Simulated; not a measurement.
Reaction (redistribution): `B1CBO1` + `OC1(F)BN1` → `FB1CBO1` + `OC1BN1`

Calculated with an electronic-structure code (gas phase, PBE0-D4/def2-TZVP geometries, no zero-point term in ΔE). CCSD(T)/CBS adds triple-zeta CCSD(T) − MP2 to the extrapolated MP2 energy (def2 sets, frozen cores). DFT in def2-TZVPP. Each species was taken in one conformer, which may not be the lowest.

```json
{"level": "LDA (SPW92)", "ΔE (kcal/mol)": "-41.8"}
{"level": "PBE0-D4", "ΔE (kcal/mol)": "-43.4"}
{"level": "BLYP", "ΔE (kcal/mol)": "-43.7"}
{"level": "CCSD/CBS(def2)", "ΔE (kcal/mol)": "-45.9"}
```

(1) What does CCSD(T)/CBS give? (An estimate is asked.)

Largest T1 diagnostic among the species: 0.014.

Answers

(1) The program gave: -45.3 kcal/mol. The listed levels differ from it by 3.5, 1.9, 1.6, -0.6 kcal/mol.

From PBE to PBE0 (25 % exact exchange), in def2-TZVPP and without D4, ΔE moves by −1.1 kcal/mol. Leaving LDA and LC-ωPBE aside and taking each functional with its dispersion term where it has one, the values, not all of them listed here, spread over 3.5 kcal/mol, from BHLYP-D4 to revPBE-D4.

CCSD(T)/CBS has its own doubt, a few kJ/mol and more with outer-core shells, so smaller differences from it don't rank the levels.

Wall-clock times of runs on species here (8 atoms): revPBE-D4/def2-TZVPP single point (4 runs), 1.5 to 2.2 s each; PBE0-D4/def2-TZVP vibrational analysis (4 runs), 45 s to 1.9 min each. They ran on 2 threads of Arm Neoverse V1 or Arm Neoverse V2. The hosts were shared with other jobs. The program was a development build.
